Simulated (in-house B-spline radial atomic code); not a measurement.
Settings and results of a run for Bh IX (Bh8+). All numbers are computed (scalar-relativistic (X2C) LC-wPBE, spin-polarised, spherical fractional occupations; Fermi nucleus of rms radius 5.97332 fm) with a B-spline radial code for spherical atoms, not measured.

Command:
```bash
python run_scf.py task.json out
```
Settings (nuclear radius in fm, mass in u):
```
Z                107
configuration    [Rn] 5f13
hamiltonian      x2c
method           lc_wpbe
spin_polarised   True
nucleus          fermi
rms_radius       5.97332
atomic_mass      270.13337
speed_of_light   137.035999084
```

Output (hartree, bohr):
```
 radial grid: 67 intervals, B-splines of order 8, outer radius 22.069 bohr

 iter        energy (Eh)    residual
    1      -41505.785853    2.62e+00
    2      -41532.195729    1.01e+00
    3      -41548.339485    2.30e-01
    4      -41549.017631    7.89e-02
    5      -41549.084947    2.63e-02
    6      -41549.091722    4.52e-03
    7      -41549.091967    1.60e-03
    8      -41549.092034    1.14e-04
    9      -41549.092035    3.07e-06
   10      -41549.092035    3.71e-07

 total energy                    -41549.09203
 kinetic                           56612.5437
 electron-nucleus                -112234.4850
 Hartree                           14722.9467
 exact exchange                      -21.8283
 exchange-correlation               -628.2692

 orbital      occ     eigenvalue          <r>       <r^2>       <1/r>       r_max
 1s up      1.000     -6210.8214   0.00965363 0.000139992     204.225    0.004791
 1s down    1.000     -6210.8214   0.00965363 0.000139992     204.225    0.004791
 2s up      1.000     -1238.8537    0.0436125  0.00233477      50.446      0.0372
 2s down    1.000     -1238.8534    0.0436125  0.00233476      50.446      0.0372
 2p up      3.000      -975.1639    0.0429755  0.00229161     30.6939     0.03272
 2p down    3.000      -975.1636    0.0429755  0.00229161     30.6939     0.03272
 3s up      1.000      -330.8066     0.115627   0.0154896     17.1226      0.1078
 3s down    1.000      -330.7983     0.115626   0.0154893     17.1229      0.1078
 3p up      3.000      -259.6791     0.122946   0.0176853     12.0079      0.1137
 3p down    3.000      -259.6700     0.122945    0.017685     12.0081      0.1137
 3d up      5.000      -206.5176     0.114454    0.015309     10.4651     0.09448
 3d down    5.000      -206.5102     0.114452   0.0153085     10.4653     0.09448
 4s up      1.000       -94.9596      0.24866   0.0700332     7.09298      0.2393
 4s down    1.000       -94.9545     0.248665   0.0700353     7.09257      0.2393
 4p up      3.000       -71.7425     0.273421   0.0850959     5.37049      0.2618
 4p down    3.000       -71.7385      0.27342   0.0850934     5.37037      0.2618
 4d up      5.000       -51.7856     0.284617   0.0931774     4.68688      0.2662
 4d down    5.000       -51.7810     0.284607   0.0931678     4.68689      0.2662
 5s up      1.000       -26.5367     0.497244    0.276722     3.17889      0.4805
 5s down    1.000       -26.5144     0.497106    0.276577     3.18034      0.4804
 5p up      3.000       -18.8723     0.565479    0.359055     2.49374      0.5404
 5p down    3.000       -18.8451     0.565337    0.358893     2.49471      0.5402
 4f up      7.000       -33.4347      0.27223   0.0856368     4.31045      0.2253
 4f down    7.000       -33.4269     0.272223   0.0856279     4.31042      0.2253
 5d up      5.000       -11.8408     0.647519    0.475202     2.07649      0.6008
 5d down    5.000       -11.8096     0.647424    0.475111     2.07707      0.6006
 6s up      1.000        -7.7081      1.03131     1.18257     1.37129      0.9695
 6s down    1.000        -7.6870      1.03247     1.18523     1.36909      0.9701
 6p up      3.000        -5.6053      1.23337     1.69175     1.07006       1.147
 6p down    3.000        -5.5909      1.23522     1.69673     1.06789       1.149
 5f up      7.000        -5.5588     0.801444    0.747538     1.61876      0.6816
 5f down    6.000        -5.4707     0.802656      0.7502     1.61701      0.6816
```


Caution: exact exchange at fractional occupations of open shells leaves self-interaction of up to several eV.

One-electron X2C: radii and densities carry no picture-change correction, so inner-shell <1/r> comes out high (for 1s by about 2 % at Z = 33, 5 % at 54, 10 % at 75, 30 % at 118) and <r> low.

Timing: a run of the calculation behind this took 3.1 s (wall time) on one thread (processor not recorded).
